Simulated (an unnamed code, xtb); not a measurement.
Ranking isomers of C4H3ClP2

4 gas-phase structures of C4H3ClP2, from a drawn sample of its isomers (lower ones may exist). Each was relaxed with GFN2-xTB:

A. `ClC1=PC=PC=C1`, a singlet
B. `ClC1=PC=CP=C1`, a singlet
C. `ClC1=CP=CP=C1`, a singlet
D. `ClC1=PC=CC=P1`, a singlet

Which do you expect lowest at r2SCAN-D4/def2-SVP//GFN2-xTB, and how would the others follow?

Calculated order at r2SCAN-D4/def2-SVP//GFN2-xTB: C (0.0), A (1.7), D (3.6), B (3.6) kcal/mol. Less than 1 kcal/mol parts D and B, so the order within that pair means little.

Energies above the lowest of each column, in kcal/mol; the last columns are at r2SCAN-D4/def2-SVP geometries:

```json
{"structure": "C", "GFN2-xTB": "0.0", "HF/STO-3G": "1.6", "r2SCAN-D4/def2-SVP//GFN2-xTB": "0.0", "r2SCAN-D4/def2-SVP": "0.0", "CCSD(T)/def2-SVP + ΔMP2/def2-TZVPP": "0.0"}
{"structure": "A", "GFN2-xTB": "2.4", "HF/STO-3G": "2.6", "r2SCAN-D4/def2-SVP//GFN2-xTB": "1.7", "r2SCAN-D4/def2-SVP": "1.7", "CCSD(T)/def2-SVP + ΔMP2/def2-TZVPP": "1.9"}
{"structure": "D", "GFN2-xTB": "3.9", "HF/STO-3G": "2.9", "r2SCAN-D4/def2-SVP//GFN2-xTB": "3.6", "r2SCAN-D4/def2-SVP": "3.5", "CCSD(T)/def2-SVP + ΔMP2/def2-TZVPP": "3.7"}
{"structure": "B", "GFN2-xTB": "1.2", "HF/STO-3G": "0.0", "r2SCAN-D4/def2-SVP//GFN2-xTB": "3.6", "r2SCAN-D4/def2-SVP": "3.4", "CCSD(T)/def2-SVP + ΔMP2/def2-TZVPP": "3.7"}
```

CCSD(T)/def2-SVP + ΔMP2/def2-TZVPP puts C lowest; HF/STO-3G picks B. ΔMP2 is the change of the MP2 energy from the smaller to the larger basis.

Over these structures GFN2-xTB departs from r2SCAN-D4/def2-SVP//GFN2-xTB by 1.0 kcal/mol on average once a common shift is removed. The r2SCAN-D4/def2-SVP//GFN2-xTB energy: about 3.1 s on a shared host (unnamed code, xtb 6.7.1).

Hardware used for the timed run behind this: 2 threads of Intel Xeon at 2.7 GHz. The machine was shared with other jobs.
